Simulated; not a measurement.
Es+, 98 electrons, occupied as [Rn] 5f11 7s1 (the NIST ground configuration).

All-electron calculation, Dirac Kohn-Sham, SOGGA, spin-unpolarised, spherical densities, point nucleus; open shells fill j = l - 1/2 first. Program: a radial shooting solver on a logarithmic mesh with Libxc functionals.

Energy parts (eV):
part                       energy
total                  -925134.87
kinetic                1190556.43
electron-nucleus      -2441658.94
Hartree                 340705.79
exchange-correlation    -14738.15

Orbitals (lengths in bohr, moments of r in powers of bohr):
orbital  occ.  eigenvalue (eV)       <r^4>      <r^2>      <r>  small-component weight
1s1/2       2        -138934.5   1.304e-07  0.0002105  0.01217                1.52e-01
2s1/2       2        -26701.04  0.00001701   0.003064  0.05022                3.64e-02
2p1/2       2        -25792.91   9.518e-06   0.002076  0.04024                3.65e-02
2p3/2       4        -20238.00  0.00002061   0.003234  0.05149                2.98e-02
3s1/2       2        -6896.700   0.0006049    0.01991   0.1313                1.26e-02
3p1/2       2        -6486.535   0.0005067    0.01776   0.1229                1.26e-02
3p3/2       4        -5181.888   0.0008873    0.02380   0.1430                1.06e-02
3d3/2       4        -4556.950   0.0005505    0.01769   0.1227                1.05e-02
3d5/2       6        -4304.743   0.0006425    0.01927   0.1285                1.00e-02
4s1/2       2        -1833.039     0.01185    0.09097   0.2836                4.71e-03
4p1/2       2        -1644.889     0.01186    0.08997   0.2808                4.60e-03
4p3/2       4        -1292.254     0.01950     0.1159   0.3194                3.84e-03
4d3/2       4        -1000.699     0.01958     0.1131   0.3133                3.62e-03
4d5/2       6        -937.8629     0.02233     0.1210   0.3244                3.45e-03
4f5/2       6        -553.5518     0.02108     0.1101   0.3076                3.11e-03
4f7/2       8        -536.2127     0.02243     0.1138   0.3129                3.03e-03
5s1/2       2        -423.6201      0.1951     0.3737   0.5779                1.62e-03
5p1/2       2        -346.7674      0.2269     0.3996   0.5962                1.52e-03
5p3/2       4        -256.1578      0.3791     0.5158   0.6777                1.23e-03
5d3/2       4        -145.1479      0.5921     0.6274   0.7430                1.02e-03
5d5/2       6        -131.7514      0.6891     0.6757   0.7711                9.52e-04
6s1/2       2         -64.4552       4.863      1.832    1.279                3.89e-04
6p1/2       2         -41.8932       8.040      2.307    1.430                3.08e-04
6p3/2       4         -28.1105       16.96      3.315    1.712                2.12e-04
5f5/2       6         -11.8852       6.193      1.611    1.137                4.88e-04
5f7/2       5         -10.1072       7.881      1.769    1.184                4.60e-04
7s1/2       1          -9.3265       298.9      14.05    3.533                4.68e-05

The highest occupied level is 7s1/2 at -9.326 eV. For comparison, the ionisation energy in NIST's Atomic Spectra Database is 12.2 eV (semi-empirical). In exact Kohn-Sham theory the highest level is minus the ionisation energy, but local and semilocal functionals leave it too shallow, through self-interaction and a potential that decays too fast; potentials with the right tail come closer. Summed over all electrons, <r^2> = 68.23 bohr^2, which gives a Langevin (diamagnetic) susceptibility term of -54 x 10^-6 cm^3/mol. The density falls to 0.001 e/bohr^3 at r = 4.39 bohr.

Beside tabulated values, note that spin-unpolarised runs miss the spin-polarisation part of the exchange energy of open shells.

Cost: the calculation behind this needed 0.31 s of wall time on one thread (processor not recorded).
